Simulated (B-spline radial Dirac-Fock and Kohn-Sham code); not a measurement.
## Photoemission from Rn²⁺ at 8690 eV, detector at θ = 54.7°, φ = 0°

System: Rn²⁺ in the configuration [Xe] 4f14 5d10 6s2 6p4. The computed values come from a radial finite-basis atomic code: Dirac-Hartree-Slater photoionisation with a Latter tail; cross sections with all multipoles, angular parameters from the dipole term and its interference with E2. Thresholds are orbital energies of the model. For linearly polarised light dσ/dΩ = σ/(4π) [1 + β P₂(cos θ) + (δ + γ cos²θ) sin θ cos φ], with θ from the polarisation vector and φ the angle between the beam and the projection of the electron momentum on the plane normal to the polarisation. The dipole factor is 1 + βP₂ and the non-dipole term is the rest of the bracket. Open shells are filled statistically over j.

Input file task.json (cfg lists n, l and occupation; rrms is the nuclear radius in fm):

```json
{"items": [{
  "Z": 86,
  "q": 2,
  "cfg": [[1, 0, 2], [2, 0, 2], [2, 1, 6], [3, 0, 2], [3, 1, 6], [3, 2, 10], [4, 0, 2], [4, 1, 6], [4, 2, 10], [4, 3, 14], [5, 0, 2], [5, 1, 6], [5, 2, 10], [6, 0, 2], [6, 1, 4]],
  "A": 222,
  "rrms": 5.6915,
  "do": "xps",
  "hv": [50.3, 50.4, 51.2, 78.4, 80, 113.0, 191.0, 213.0, 300, 389.0, 450.0, 832.0, 1000, 1670.0, 2660.0, 2830.0, 2930.0, 2984.4, 3430.0, 3730.0, 4710.0, 4840.0, 5480.0, 6000, 7420.0, 8047.8, 8690.0, 9251.7, 9600.0, 12000]
}]}
```

Command: `python xray2_run.py task.json out`

| subshell | threshold (eV) | σ (kb) | β | γ | δ | dipole factor | non-dipole term | dσ/dΩ (kb/sr) |
| --- | --- | --- | --- | --- | --- | --- | --- | --- |
| 3s | 4469.4 | 6.05 | 1.88 | 0.22 | -0.004 | 1.002 | +0.055 | 0.509 |
| 3p1/2 | 4169.6 | 8.67 | 1.59 | 0.03 | -0.001 | 1.001 | +0.006 | 0.695 |
| 3p3/2 | 3538.9 | 16.1 | 1.68 | 0.05 | 0.024 | 1.001 | +0.032 | 1.32 |
| 3d3/2 | 3042.6 | 11.8 | 1.31 | 0.86 | 0.135 | 1.001 | +0.344 | 1.26 |
| 3d5/2 | 2909.8 | 15.3 | 1.21 | 0.94 | 0.140 | 1.001 | +0.371 | 1.67 |
| 4s | 1094.1 | 1.81 | 1.89 | -0.10 | -0.005 | 1.002 | -0.031 | 0.140 |
| 4p1/2 | 960.0 | 2.24 | 1.66 | 0.19 | -0.006 | 1.001 | +0.048 | 0.187 |
| 4p3/2 | 800.4 | 3.95 | 1.76 | 0.27 | 0.021 | 1.002 | +0.090 | 0.343 |
| 4d3/2 | 580.5 | 2.43 | 1.35 | 1.10 | 0.113 | 1.001 | +0.391 | 0.269 |
| 4d5/2 | 550.5 | 3.13 | 1.21 | 1.13 | 0.127 | 1.001 | +0.411 | 0.352 |
| 4f5/2 | 261.8 | 0.387 | 0.82 | 1.49 | 0.354 | 1.001 | +0.694 | 0.0522 |
| 4f7/2 | 254.4 | 0.469 | 0.79 | 1.48 | 0.367 | 1.001 | +0.701 | 0.0636 |
| 5s | 232.7 | 0.438 | 1.89 | -0.13 | -0.005 | 1.002 | -0.041 | 0.0335 |
| 5p1/2 | 183.2 | 0.487 | 1.66 | 0.25 | -0.006 | 1.001 | +0.062 | 0.0412 |
| 5p3/2 | 149.1 | 0.829 | 1.77 | 0.32 | 0.020 | 1.002 | +0.104 | 0.0730 |
| 5d3/2 | 77.10 | 0.384 | 1.35 | 1.13 | 0.109 | 1.001 | +0.398 | 0.0427 |
| 5d5/2 | 72.34 | 0.489 | 1.20 | 1.16 | 0.125 | 1.001 | +0.417 | 0.0551 |
| 6s | 44.98 | 0.0784 | 1.89 | -0.14 | -0.005 | 1.002 | -0.042 | 0.00599 |
| 6p1/2 | 32.16 | 0.0477 | 1.67 | 0.26 | -0.006 | 1.001 | +0.064 | 0.00405 |
| 6p3/2 | 27.29 | 0.0765 | 1.77 | 0.33 | 0.020 | 1.002 | +0.107 | 0.00675 |
